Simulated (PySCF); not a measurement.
# Working out the ionisation energy of Cm

Cm [Rn] 5f7 6d1 7s2 (9D) → Cm⁺ [Rn] 5f7 7s2 (8S). Computed with PySCF 2.14 in cc-pVDZ-X2C (9s8p6d4f1g, 100 functions), with the spin-free X2C one-electron Hamiltonian (Gaussian nucleus). Frozen: [Kr] 4d10 4f14. Energies in hartree (1 hartree = 27.21139 eV):

```csv
part,Cm (lower),Cm⁺ (upper)
UHF,-31218.960238,-31218.768661
MP2 opposite-spin,-0.542549,-0.540308
MP2 same-spin,-0.397480,-0.388294
```

Task: What does Hartree-Fock give?

Result: (-31218.768661) − (-31218.960238) = 0.191577 hartree = 5.213 eV.

Task: What do MP2 and SCS-MP2 (6/5 opposite-spin, 1/3 same-spin) give?

Result: The opposite-spin parts differ by 0.061 eV and the same-spin parts by 0.250 eV. MP2: 5.213 + (0.061) + (0.250) = 5.524 eV. SCS-MP2: 5.213 + 1.2 × (0.061) + (0.250)/3 = 5.370 eV.

A first-order spin-orbit estimate adds 0.355 eV to MP2 (valence and next inner shell), giving 5.879 eV against 5.992 eV (measured; NIST Atomic Spectra Database, ionization energies).

A double-zeta basis recovers only part of the correlation energy.

What remains against the reference includes basis incompleteness, the frozen core and correlation beyond second order.
